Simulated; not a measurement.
Reactions of C$_{2}$H$_{8}$SSi$_{2}$ (`C=C(S)[SiH2][SiH3]`).

Computed with an electronic-structure code on PBE0-D4/def2-TZVP structures; ΔE is electronic, products minus reactants. CCSD(T)/CBS adds triple-zeta CCSD(T) − MP2 to the extrapolated MP2 energy (def2 sets, frozen cores). This one scheme is used for every species. Functionals use def2-TZVPP. For Ge outer-core shells are correlated without core-valence functions, which leaves a few kJ/mol of doubt a bond. Scalar relativity is left out up to krypton. Each species was taken in one conformer, which may not be the lowest.

```
                                                                                  reaction  ωB97M-V (eV)  PBE0-D4 (eV)
`C=C(S)[SiH2][SiH3]` + `C[O][GeH]([OH])[Cl]` → `C[O][GeH]([Cl])[O][SiH3]` + `C=C([SiH3])S`         -1.04         -0.82
         `C=C(S)[SiH2][SiH3]` + `N[SiH2]O[SiH3]` → `[SiH3]N[SiH2]O[SiH3]` + `C=C([SiH3])S`         -0.57         -0.40
                                                `C=C(S)[SiH2][SiH3]` → `C[SiH]([SiH3])C=S`         -0.29         -0.26
                                   `C=C(S)[SiH2][SiH3]` + H₂S → `C=C(S)S` + `[SiH3][SiH3]`          0.45          0.42
                       `C=C(S)[SiH2][SiH3]` + `NC(=O)S` → `O=C(S)N[SiH3]` + `C=C([SiH3])S`         -0.54         -0.34
                         `C=C(S)[SiH2][SiH3]` + `O[SiH3]` → `[SiH3]O[SiH2][SiH3]` + `C=CS`         -0.97         -0.89
                                         `C=C(S)[SiH2][SiH3]` + H₂ → `C=C([SiH3])S` + SiH₄         -0.23         -0.09
                                                `C=C(S)[SiH2][SiH3]` → `SC1[SiH2]C[SiH2]1`         -0.98         -0.92
                                                 `C=C(S)[SiH2][SiH3]` → `C=C[SiH2][SiH2]S`         -0.98         -0.95
                                      `C=C(S)[SiH2][SiH3]` + HCl → `C=C(S)[SiH2]Cl` + SiH₄         -1.05         -0.89
```

Question: Give the CCSD(T)/CBS values in the same order. (An estimate is asked.)

Answer: the program gave: -1.02, -0.54, -0.31, 0.46, -0.53, -0.96, -0.17, -0.87, -0.98, -0.99 eV.

Largest T1 diagnostic: 0.015, for `NC(=O)S`.

Wall times of runs on species here (2 to 14 atoms): PBE0-D4/def2-TZVPP single point (21 runs), 0.05 to 6 s each on 2 to 4 threads, plus one NVIDIA H100 GPU for 2 of the runs; CCSD(T)/def2-TZVPP single point (21 runs), 0.1 s to 5 min each on 2 to 4 threads, plus one NVIDIA H100 GPU for 2 of the runs. They ran on various AMD EPYC, Arm Neoverse and Intel Xeon processors (where recorded). Some hosts and some GPUs were shared, so the times are rough. The program was a development build.
